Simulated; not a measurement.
Question: Species: the einsteinium ion Es2+. Configuration: [Rn] 5f11. All-electron calculation, Dirac Kohn-Sham, LDA (Slater exchange, Perdew-Wang correlation), spin-unpolarised, spherical densities, point nucleus; open shells fill j = l - 1/2 first. Program: a radial shooting solver on a logarithmic mesh with Libxc functionals. Some entries of the table are withheld. Estimate them.

orbital  occ.  eigenvalue (eV)  <r> (bohr)  r(max) (bohr)
1s1/2       2        -138885.7     0.01217       0.007039
2s1/2       2        -26699.56     0.05023        0.04318
2p1/2       2        -25797.09     0.04025        0.03012
2p3/2       4        -20245.16     0.05149        0.04003
3s1/2       2              (1)      0.1314         0.1225
3p1/2       2        -6493.673         (2)         0.1129
3p3/2       4        -5189.809         (3)         0.1324
3d3/2       4        -4565.351      0.1228            (4)
3d5/2       6        -4313.164      0.1285            (5)
4s1/2       2        -1839.766      0.2837         0.2717
4p1/2       2        -1652.351      0.2809         0.2670
4p3/2       4        -1299.759      0.3196         0.3041
4d3/2       4        -1008.663      0.3134         0.2907
4d5/2       6        -945.8277      0.3245         0.3010
4f5/2       6        -561.8484         (6)         0.2513
4f7/2       8        -544.5056         (7)         0.2557
5s1/2       2        -431.7871      0.5776         0.5534
5p1/2       2        -355.0835         (8)         0.5653
5p3/2       4        -264.0500         (9)         0.6397
5d3/2       4        -153.1742      0.7429         0.6784
5d5/2       6        -139.7233      0.7712         0.7019
6s1/2       2         -72.6426        (10)          1.164
6p1/2       2         -50.0776       1.427          1.264
6p3/2       4         -36.1531       1.701          1.484
5f5/2       6         -19.9505       1.129         0.8414
5f7/2       5         -18.1585       1.172         0.8597

Answer: 
(1) 3s1/2 eigenvalue (eV): -6902.144
(2) 3p1/2 <r> (bohr): 0.1229
(3) 3p3/2 <r> (bohr): 0.1430
(4) 3d3/2 r(max) (bohr): 0.1011
(5) 3d5/2 r(max) (bohr): 0.1062
(6) 4f5/2 <r> (bohr): 0.3077
(7) 4f7/2 <r> (bohr): 0.3130
(8) 5p1/2 <r> (bohr): 0.5958
(9) 5p3/2 <r> (bohr): 0.6776
(10) 6s1/2 <r> (bohr): 1.278

The calculation behind this needed 0.36 s on one thread (processor not recorded).
